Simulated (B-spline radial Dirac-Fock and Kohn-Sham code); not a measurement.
# Form factor and incoherent scattering function of Ac⁵²⁺

System: Ac⁵²⁺, [Kr] 4d1.

Input file task.json (cfg lists n, l and occupation; rrms is the nuclear radius in fm):

```json
{"items": [{
  "Z": 89,
  "q": 52,
  "cfg": [[1, 0, 2], [2, 0, 2], [2, 1, 6], [3, 0, 2], [3, 1, 6], [3, 2, 10], [4, 0, 2], [4, 1, 6], [4, 2, 1]],
  "A": 227,
  "rrms": 5.6697,
  "do": ["scatter"],
  "s": [0.0, 0.05, 0.1, 0.15, 0.2, 0.25, 0.3, 0.35, 0.4, 0.45, 0.5, 0.6, 0.7, 0.8, 0.9, 1.0, 1.1, 1.2, 1.4, 1.6, 1.8, 2.0, 2.5, 3.0, 3.5, 4.0, 5.0, 6.0],
  "pz": [0, 0.1, 0.13, 0.18, 0.24, 0.33, 0.44, 0.59, 0.8, 1.1, 1.4, 1.9, 2.6, 3.5, 4.7, 6.3, 8.5, 11.0, 15.0, 21.0, 28.0],
  "hv_scatter": [1000, 2000, 5000, 17479.3, 30000, 50000, 100000, 200000]
}]}
```

Command: `python xray_run.py task.json out`

Calculated with a radial atomic solver, using Dirac-Fock densities. f₀ is the Fourier transform of the spherical electron density, S the Waller-Hartree incoherent function, and s = sin θ/λ.

```
s (Å⁻¹)      f₀       S
      0  37.000   0.000
   0.05  36.972   0.027
    0.1  36.889   0.107
   0.15  36.752   0.238
    0.2  36.561   0.420
   0.25  36.318   0.649
    0.3  36.025   0.923
   0.35  35.685   1.238
    0.4  35.299   1.589
   0.45  34.871   1.973
    0.5  34.404   2.386
    0.6  33.366   3.279
    0.7  32.215   4.235
    0.8  30.979   5.226
    0.9  29.688   6.227
      1  28.372   7.222
    1.1  27.054   8.199
    1.2  25.758   9.151
    1.4  23.297  10.965
    1.6  21.084  12.646
    1.8  19.155  14.187
      2  17.497  15.581
    2.5  14.258  18.479
      3  11.777  20.797
    3.5   9.717  22.798
      4   8.052  24.560
      5   5.937  27.428
      6   4.940  29.544
```

f₀ starts at the number of electrons, 37, and has fallen to half at s ≈ 1.88 Å⁻¹. The sum of ⟨r²⟩ over the electrons is 1.505 bohr².
